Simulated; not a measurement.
Values are calculated unless marked as measured or tabulated.
Neutral actinium inside a hard spherical wall (all orbitals vanish at R), configuration held at [Rn] 6d1 7s2 and not refilled when levels cross. Level of theory: scalar-relativistic Kohn-Sham, PBE, spin-polarised, spherical densities, finite nucleus; open shells are filled with parallel spins first (spin-orbit coupling, left out, can overturn this in heavy ions); Fermi nuclear charge, rms radius 5.6697 fm (a radial shooting solver on a logarithmic mesh with Libxc functionals). Eigenvalues in eV for spin up, with the zero of energy where the potential of the charges vanishes at infinity; a dash marks a level that is unbound or too diffuse for the functional's potential to be trusted. A positive occupied level is held by the wall or, in an anion where self-interaction has pushed it up, behind a barrier. The pressure on the wall is -dE/dV.

| R (bohr) | E (hartree) | kinetic (hartree) | e(6s) | e(6p) | e(7s) | e(6d) | e(7p, empty) | e(7d, empty) | pressure (GPa) |
|---|---|---|---|---|---|---|---|---|---|
| free | -25691.4777 | 29790.528 | -40.569 | -20.244 | -4.108 | -2.446 | -1.279 | - | 0 |
| 15 | -25691.4777 | 29790.529 | -40.565 | -20.240 | -4.105 | -2.442 | -1.259 | 1.030 | 0.000320 |
| 12 | -25691.4772 | 29790.535 | -40.518 | -20.194 | -4.072 | -2.403 | -1.148 | 1.853 | 0.00932 |
| 5 | -25690.9998 | 29792.722 | -35.072 | -15.184 | 3.740 | 3.290 | 11.958 | 27.051 | 47.7 |
| 4 | -25689.9536 | 29797.101 | -29.841 | -10.163 | 16.330 | 10.603 | 29.900 | 52.701 | 283 |
| 2.5 | -25676.8953 | 29844.179 | 2.416 | 29.078 | 121.94 | 68.363 | 157.77 | 208.05 | 9830 |
| 1.5 | -25563.0721 | 30194.581 | 219.82 | 293.94 | 674.63 | 389.32 | 764.42 | 860.08 | 358000 |

Timing: 7 timed runs behind this took 0.39 to 0.45 s of wall time each (median 0.4 s), on one thread of Arm Neoverse N1. The hosts were shared, so the times are rough.
